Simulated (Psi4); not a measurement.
**Nuclear repulsion and electron count by hand**

System: HClO, charge +1, doublet, geometry from GFN2-xTB (a state made from the parent by changing its charge; the spin is typed, not shown lowest). Level: B3LYP/3-21G (Psi4). Sums are taken with unrounded values, so a last digit can differ.

Coordinates (Å):

```
atom         x         y         z
----  --------  --------  --------
O1    -0.04383   1.02149   0.01469
H2    -0.96672   1.40203   0.00503
Cl3    0.07749  -0.56317  -0.00721
```

**Question.** Work out the nuclear repulsion energy and the numbers of alpha and beta electrons.

**Answer.** In atomic units each pair adds Z_i Z_j / r_ij, with r in bohr (1 bohr = 0.529177 Å).
| pair | r (Å) | r (bohr) | Z_i Z_j | term (Eh) |
|---|---|---|---|---|
| O1-H2 | 0.9983 | 1.8865 | 8 | 4.2406 |
| O1-Cl3 | 1.5894 | 3.0036 | 136 | 45.2787 |
| H2-Cl3 | 2.2254 | 4.2055 | 17 | 4.0424 |
The sum is 53.5617 Eh; Psi4 gives 53.5616 Eh. The atomic numbers add up to 26, so at charge +1 there are 25 electrons; multiplicity 2 means 1 unpaired, so 13 alpha and 12 beta.
